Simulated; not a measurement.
Task: Name a neutral molecule of Al, C, N, O and H with HOMO energy (ωB97M-V/def2-TZVPP) between -9.90 and -9.60 eV and HOMO energy (B3LYP/def2-TZVPP) between -7.20 and -6.90 eV (PBE0-D4/def2-TZVP geometry).

Result: `C[O][AlH][NH2]` (-9.69 eV, -7.05 eV); `[CH3][Al]([NH2])[OH]` (-9.69 eV, -7.02 eV); `C[CH2][Al]([NH2])[OH]` (-9.69 eV, -7.02 eV). Other molecules can fit too; these were computed, each in one conformer that needn't be the lowest.

B3LYP here is the variant with VWN-RPA as its local correlation; programs differ in this.

Wall times of runs on species here: PBE0-D4/def2-TZVP vibrational analysis (2 runs), 2.2 to 2.5 min each. They ran on 2 to 4 threads of Arm Neoverse V2 (where recorded). Some shared hosts; development build.
